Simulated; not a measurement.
Isoelectronic series with 20 electrons, all held in the configuration [Ar] 4s2, which need not be the ground one along the series. Method: Dirac Kohn-Sham, PBE, spin-unpolarised, spherical densities, finite nucleus; Fermi nuclear charge, rms radius of each element as measured or else 0.836 A^(1/3) + 0.57 fm; computed with a radial shooting solver on a logarithmic mesh with Libxc functionals. Total energies (hartree) and mean radii <r> (bohr):

| ion | E (hartree) | 4s1/2 | 3p3/2 | 3p1/2 |
|---|---|---|---|---|
| Ca | -680.32856 | 4.020 | 1.274 | 1.266 |
| Mn5+ | -1149.33872 | 1.892 | 0.8222 | 0.8158 |
| Zn10+ | -1748.73224 | 1.313 | 0.6124 | 0.6060 |
| Br15+ | -2480.49622 | 1.013 | 0.4890 | 0.4823 |
| Zr20+ | -3347.40062 | 0.8265 | 0.4072 | 0.4000 |
| Rh25+ | -4352.89493 | 0.6976 | 0.3488 | 0.3410 |
| Sn30+ | -5501.17118 | 0.6028 | 0.3049 | 0.2965 |
| Cs35+ | -6797.2488 | 0.5298 | 0.2706 | 0.2616 |
| Nd40+ | -8247.1222 | 0.4717 | 0.2431 | 0.2334 |
| Tb45+ | -9857.9106 | 0.4242 | 0.2206 | 0.2101 |
| Yb50+ | -11638.0668 | 0.3846 | 0.2017 | 0.1904 |
| Re55+ | -13597.9279 | 0.3509 | 0.1856 | 0.1735 |
| Hg60+ | -15749.6805 | 0.3219 | 0.1718 | 0.1587 |
| At65+ | -18108.3131 | 0.2964 | 0.1597 | 0.1458 |
| Th70+ | -20691.5009 | 0.2739 | 0.1491 | 0.1342 |
| Am75+ | -23522.6139 | 0.2538 | 0.1397 | 0.1237 |
| Fm80+ | -26631.0942 | 0.2356 | 0.1313 | 0.1141 |
| Db85+ | -30051.9068 | 0.2189 | 0.1238 | 0.1053 |
| Ds90+ | -33832.5127 | 0.2036 | 0.1169 | 0.09702 |
| Mc95+ | -38037.0200 | 0.1894 | 0.1107 | 0.08922 |

Run times: 20 timed runs behind this took 0.06 to 0.07 s of wall time each (median 0.06 s), on one thread (processor not recorded).
